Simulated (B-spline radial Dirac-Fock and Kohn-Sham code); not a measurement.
**K-line shifts caused by a second vacancy in Cf⁴⁵⁺**

System: the Cf⁴⁵⁺ ion in the configuration [Kr] 4d10 4f7.

Method: Dirac-Fock ΔSCF + Breit + QED. Computed with a radial B-spline solver. Each two-hole energy is an average over J within one jj subconfiguration, not an observable level; in light atoms, where LS coupling holds, the j-resolved values are not observed lines, and for a K spectator the Kα1 hypersatellite is nearly forbidden. No correlation.

Lines without a spectator: Kα2 (K-L2) 109840.8 eV, Kα1 (K-L3) 115046.0 eV, Kβ3 (K-M2) 128633.4 eV, Kβ1 (K-M3) 129875.5 eV. Shifts in eV with one spectator hole (a dash: not computed, or left out as unreliable):

| spectator hole | Kα2 | Kα1 | Kβ3 | Kβ1 |
| --- | --- | --- | --- | --- |
| K (1s) | +1576.9 | +1808.3 | +2079.4 | +2136.4 |
| L2 (2p1/2) | +232.4 | +347.8 | – | +580.8 |
| L3 (2p3/2) | +116.5 | +149.9 | +333.8 | – |
| M2 (3p1/2) | – | +62.7 | +103.6 | +125.1 |
| M3 (3p3/2) | +21.34 | – | +68.1 | +73.8 |
| M4 (3d3/2) | +6.15 | +4.75 | – | – |
| M5 (3d5/2) | -0.48 | +6.26 | – | – |
